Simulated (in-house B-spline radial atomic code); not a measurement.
Successive ionisation energies of astatine; each step leads to the configuration of the next row (after the last: [Ne] 3s2 3p3). NIST's values go from ground level to ground level; the uncertainty of those that are theory runs from under 0.1 % in few-electron ions to several per cent in heavy many-electron ones. Computed with an all-electron radial atomic-structure program (B-spline basis): non-relativistic Hartree-Fock, average of the configuration, point nuclei.

This level leaves out relativity, spin-orbit splitting included, which matters for heavy ions.

```tsv
ion	configuration	ionisation energy (eV)	tabulated value (eV)	computed minus tabulated (eV)	highest orbital	largest mean radius (bohr)
At56+	[Ar] 3d10 4s1	3352.9	3649	-296	4s	0.35009
At57+	[Ar] 3d10	6005.3	5976	29	3d	0.18217
At58+	[Ar] 3d9	6158.0	6122	36	3d	0.18138
At59+	[Ar] 3d8	6312.3	6279	33	3d	0.1806
At60+	[Ar] 3d7	6468.0	6445	23	3d	0.17982
At61+	[Ar] 3d6	6625.2	6604	21	3d	0.17905
At62+	[Ar] 3d5	6783.9	6759	25	3d	0.17828
At63+	[Ar] 3d4	6944.1	7068	-124	3d	0.17752
At64+	[Ar] 3d3	7105.7	7230	-124	3d	0.17676
At65+	[Ar] 3d2	?	?	?	?	?
At66+	[Ar] 3d1	7433.4	7570	-137	3d	0.17526
At67+	[Ne] 3s2 3p6	?	?	?	?	?
At68+	[Ne] 3s2 3p5	?	?	?	?	?
At69+	[Ne] 3s2 3p4	8149.1	8330	-181	3p	0.17342
```

Problem. Fill in the row of At65+.

Solution. ionisation energy (eV): 7268.9; tabulated value (eV): 7410; computed minus tabulated (eV): -141; highest orbital: 3d; largest mean radius (bohr): 0.17601.

Problem. Fill in the row of At67+.

Solution. ionisation energy (eV): 7866.4; tabulated value (eV): 8030; computed minus tabulated (eV): -164; highest orbital: 3p; largest mean radius (bohr): 0.17452.

Problem. Fill in the row of At68+.

Solution. ionisation energy (eV): 8007.3; tabulated value (eV): 8180; computed minus tabulated (eV): -173; highest orbital: 3p; largest mean radius (bohr): 0.17397.

Problem. Where is the largest jump?

Solution. From At56+ to At57+, by a factor of 1.79 (3352.9 to 6005.3 eV); the highest orbital goes from 4s to 3d.

Time and hardware: 15 timed runs behind this took 0.03 to 0.06 s of wall time each (median 0.05 s), on one thread (processor not recorded).
